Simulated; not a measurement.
GaH2(CF3) (CH₂F₃Ga). The state is a singlet with charge 0. Geometry r2SCAN-D4/def2-SVP, basis def2-TZVP.

```xyz
7

Ga   -0.6571    0.3849   -0.8847
H    -2.1669    0.0076   -0.8549
H     0.0292    1.2945   -1.9450
C     0.4886   -0.3121    0.6181
F     0.0906   -1.5083    1.1047
F     0.4183    0.5711    1.6537
F     1.7975   -0.4377    0.3081
```

```json
{"run": "A", "HOMO (eV)": "-8.29", "LUMO (eV)": "-2.64"}
{"run": "B", "HOMO (eV)": "-11.44", "LUMO (eV)": "-0.14"}
{"run": "C", "HOMO (eV)": "-11.09", "LUMO (eV)": "-0.31"}
{"run": "D", "HOMO (eV)": "-8.70", "LUMO (eV)": "-2.27"}
{"run": "E", "HOMO (eV)": "-8.51", "LUMO (eV)": "-2.59"}
{"run": "F", "HOMO (eV)": "-7.23", "LUMO (eV)": "-3.07"}
```

LC-ωPBE has ω = 0.4 bohr⁻¹. B3LYP takes the VWN-RPA correlation. HSE06 is defined as in plane-wave codes, on full-range PBE exchange.

**Question.** The runs used B3LYP, HSE06, LC-ωPBE, PBE, PBE0, ωB97X-V. Estimate which is which.

**Answer.** A HSE06 (range-separated); B LC-ωPBE (range-separated); C ωB97X-V (range-separated); D PBE0 (25 % exact exchange); E B3LYP (20 % exact exchange); F PBE (0 % exact exchange). Exact exchange lowers occupied and raises empty levels; among semilocal functionals meta-GGAs tend to open the gap a little, and such runs are hard to tell apart. The gap grows from 4.16 eV (PBE) to 11.30 eV (LC-ωPBE).

Run times: 6 timed runs behind this (inputs of 7 atoms) took 1.6 to 6 s of wall time each (median 2.3 s), on 4 threads of Arm Neoverse V1. Among them: LC-wPBE/def2-TZVP single point, 2 s; wB97X-V/def2-TZVP single point, 6 s. The times give a sense of scale, and aren't a controlled comparison. The hosts were shared, and the program was a development build.
